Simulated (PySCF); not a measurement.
Al2(mu-F)2(F)4 (Al2F6), SMILES [F][Al]([F])[F].[F][Al]([F])[F] (of the two monomers; the molecule is their bridged dimer), neutral, multiplicity 1.

Geometry optimised at B3LYP-D3(BJ)/def2-SVP. The isomer is the one that the SMILES or the coordinates give; other isomers of the formula were not compared.

Level of theory: TDA-M06-2X/def2-SVPD in PySCF 2.14.0.

Vertical excitations. Isolated molecule, no solvent. State labels are in the subgroup D2h.

Task: Estimate the UV-visible absorptions. (The exact figures need the calculation; the answer reports its results.)

Result: 
```csv
state,symmetry,energy (eV),λ (nm),f,main pairs
S1,B2u,9.99,124,0.031,"HOMO→LUMO 71 %, HOMO−1→LUMO+1 14 %"
S2,B3g,10.02,124,0.000,"HOMO−1→LUMO 70 %, HOMO→LUMO+1 16 %"
S3,B1g,10.11,123,0.000,"HOMO−2→LUMO 71 %, HOMO−3→LUMO+1 15 %"
S4,Au,10.17,122,0.000,"HOMO−3→LUMO 68 %, HOMO−2→LUMO+1 18 %"
S5,B2g,10.42,119,0.000,"HOMO−4→LUMO 74 %, HOMO−6→LUMO+1 12 %"
S6,B1u,10.53,118,0.218,"HOMO−5→LUMO 72 %, HOMO−7→LUMO+1 15 %"
S7,Ag,10.62,117,0.000,"HOMO−7→LUMO 70 %, HOMO−5→LUMO+1 16 %"
S8,B3u,10.65,116,0.225,"HOMO−6→LUMO 69 %, HOMO−4→LUMO+1 17 %"
S9,B2u,11.31,110,0.179,"HOMO−8→LUMO 68 %, HOMO−9→LUMO+1 13 %"
S10,B3g,11.36,109,0.000,"HOMO−9→LUMO 62 %, HOMO−8→LUMO+1 17 %"
T1,B2u,9.64,129,0,"HOMO→LUMO 63 %, HOMO−1→LUMO+1 18 %"
T2,B3g,9.65,128,0,"HOMO−1→LUMO 62 %, HOMO→LUMO+1 18 %"
T3,B1g,9.75,127,0,"HOMO−2→LUMO 64 %, HOMO−3→LUMO+1 16 %"
T4,Au,9.80,127,0,"HOMO−3→LUMO 61 %, HOMO−2→LUMO+1 18 %"
```
Triplets are in the Tamm–Dancoff approximation.
